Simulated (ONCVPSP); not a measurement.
# PBEsol ONCV dataset for tin, scalar-relativistic all-electron reference.

* Element: tin
* Generator: ONCVPSP 4.0.1
* Type: optimised norm-conserving Vanderbilt (ONCV)
* Functional: PBEsol
* Relativity: scalar-relativistic
* Frozen core: [Kr] 4d10
* Valence charge: 4
* Reference configuration: 5s2 5p2
* Partial waves: 5s: rc 1.80 bohr, ncon 3, nbas 8, qcut 3.2 1/bohr, 2 projectors, debl 2 Ha; 5p: rc 2.50 bohr, ncon 4, nbas 8, qcut 3.4 1/bohr, 2 projectors, debl 2.1 Ha; d scattering state at 0.05 Ha: rc 2.10 bohr, ncon 4, nbas 8, qcut 5.1 1/bohr, 2 projectors, debl 1.8 Ha
* Local potential: polynomial inside 1.75 bohr (lpopt 5, dvloc0 6 Ha)
* Core correction: none

(1) Does this generation succeed?

## Answers

(1) No. ONCVPSP 4.0.1 stopped with "optimize: ERROR ps0norm > uunorm, code will stop": the continuity conditions at rc already need more norm inside rc than the all-electron wave has, so norm conservation cannot be met. It happened in the d channel.

The ONCVPSP run behind this lasted 1.4 s of wall time on one thread (processor not recorded).
